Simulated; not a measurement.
Lv4+, 112 electrons, occupied as [Rn] 5f14 6d10 7s2 (not the ground configuration).

All-electron calculation, scalar-relativistic Kohn-Sham, BLYP, spin-polarised, spherical densities, finite nucleus; Fermi nuclear charge, rms radius 6.12 fm (estimated from 0.836 A^(1/3) + 0.57 fm). Program: a radial shooting solver on a logarithmic mesh with Libxc functionals.

Energy parts (eV):
total: -1405305.22
kinetic: 1924295.00
electron-nucleus: -3798098.68
Hartree: 488404.12
exchange-correlation: -19905.66

Orbitals (lengths in bohr, moments of r in powers of bohr):
| orbital | occ. | eigenvalue (eV) | <1/r> | <r^4> |
|---|---|---|---|---|
| 1s | 2 | -212049.2 | 206.4 | 4.917e-08 |
| 2s | 2 | -44004.80 | 48.67 | 5.822e-06 |
| 2p | 6 | -32156.68 | 32.97 | 7.697e-06 |
| 3s | 2 | -11933.36 | 17.13 | 0.0002096 |
| 3p | 6 | -8789.376 | 12.93 | 0.0003325 |
| 3d | 10 | -7023.997 | 11.54 | 0.0002725 |
| 4s | 2 | -3505.495 | 7.455 | 0.003890 |
| 4p | 6 | -2490.130 | 5.903 | 0.006665 |
| 4d | 10 | -1819.808 | 5.255 | 0.008141 |
| 4f | 14 | -1216.626 | 4.881 | 0.007225 |
| 5s | 2 | -976.5467 | 3.546 | 0.05459 |
| 5p | 6 | -635.2300 | 2.844 | 0.1037 |
| 5d | 10 | -387.4711 | 2.436 | 0.1734 |
| 6s | 2 | -228.5099 | 1.650 | 0.8567 |
| 5f | 14 | -163.3352 | 2.021 | 0.3593 |
| 6p | 6 | -131.7522 | 1.265 | 2.133 |
| 6d | 10 | -63.2523 | 0.9367 | 6.999 |
| 7s | 2 | -56.8512 | 0.6948 | 20.69 |

The highest occupied level is 7s at -56.851 eV. Summed over all electrons, <r^2> = 52.59 bohr^2, which gives a Langevin (diamagnetic) susceptibility term of -41.7 x 10^-6 cm^3/mol. The electron density at the nucleus is 5.919e+07 e/bohr^3 (large components only).

The run behind this took 0.37 s of wall time on one thread (processor not recorded).
